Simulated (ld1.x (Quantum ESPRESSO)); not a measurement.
## niobium (Nb) PAW: all-electron and pseudo phase curves

```json
{
 "Element": "Nb (Z = 41)",
 "Generator": "ld1.x (Quantum ESPRESSO) 7.5",
 "Type": "PAW",
 "Functional": "LDA (PZ)",
 "Relativity": "scalar-relativistic",
 "Frozen core": "[Kr]",
 "Valence charge": "5",
 "Reference configuration": "4d3 5s0 5p0 (charge +2)",
 "Partial waves": "5s (bound, empty): rcut 2.20, rcutus 3.00 bohr; 5s channel at -0.45 Ry: rcut 2.20, rcutus 3.00 bohr; 5p (bound, empty): rcut 2.00, rcutus 2.60 bohr; 5p channel at -0.3 Ry: rcut 2.00, rcutus 2.60 bohr; 4d (bound): rcut 2.25, rcutus 2.65 bohr; 4d channel at -0.9 Ry: rcut 2.25, rcutus 2.65 bohr",
 "Local potential": "all-electron potential smoothed inside 2.85 bohr (lloc = -1)",
 "Core correction": "a·sin(br)/r model core inside 2.20 bohr",
 "Augmentation charge": "PSQ, radius 2.25 bohr"
}
```

The phase is arctan(r·u′/u) with u = r·R(r), unwrapped; energies in Ry, scanned from -3 to 5 Ry. A pole is an energy at which the radial function vanishes at the test radius. The pseudo phase is shifted by a multiple of π to meet the all-electron one at the reference energy, and phase errors are pseudo minus all-electron; the curves can meet again beyond the range given. Levels narrower than the energy grid can be missing from the lists of poles.

```
channel  radius (bohr)  reference energy (Ry)  poles, all-electron  poles, pseudo  unbroken range about the reference energy with phases within 0.05 rad  phase error 1 Ry above the reference energy (rad)
      s           3.25                  -1.26                -0.13    -0.13, 1.21                                                              below 1.0                                             -0.000
      p           3.25                  -0.91                 0.75    -2.48, 0.76                                                            -2.4 to 2.6                                             +0.000
      d           3.25                  -1.42          -1.24, 2.46    -1.24, 2.51                                                              below 4.3                                             -0.000
```

Note: ghost state, extra bound levels that the all-electron valence spectrum of the same l lacks: p at -33.7 eV. A true bound ghost makes a file unfit for plane-wave use.

Phases in the p channel:

```csv
E (Ry),all-electron,pseudo
-3.00,1.341,4.464
-2.76,1.321,4.435
-2.52,1.296,4.159
-2.28,1.264,1.282
-2.04,1.221,1.227
-1.80,1.159,1.162
-1.56,1.059,1.061
-1.32,0.879,0.879
-1.08,0.491,0.491
-0.84,-0.269,-0.269
-0.60,-0.913,-0.913
-0.36,-1.211,-1.211
-0.12,-1.359,-1.359
0.12,-1.445,-1.445
0.36,-1.504,-1.504
0.60,-1.548,-1.547
0.84,-1.583,-1.582
1.08,-1.614,-1.612
1.32,-1.643,-1.640
1.56,-1.673,-1.667
1.80,-1.704,-1.696
2.04,-1.742,-1.728
2.28,-1.788,-1.765
2.52,-1.853,-1.813
2.76,-1.954,-1.879
3.00,-2.138,-1.980
3.24,-2.544,-2.152
3.48,-3.358,-2.495
3.72,-4.001,-3.158
3.96,-4.280,-3.820
4.20,-4.416,-4.163
4.44,-4.495,-4.333
4.68,-4.547,-4.431
4.92,-4.584,-4.495
```

The run behind this took 3.8 s on one thread (processor not recorded).
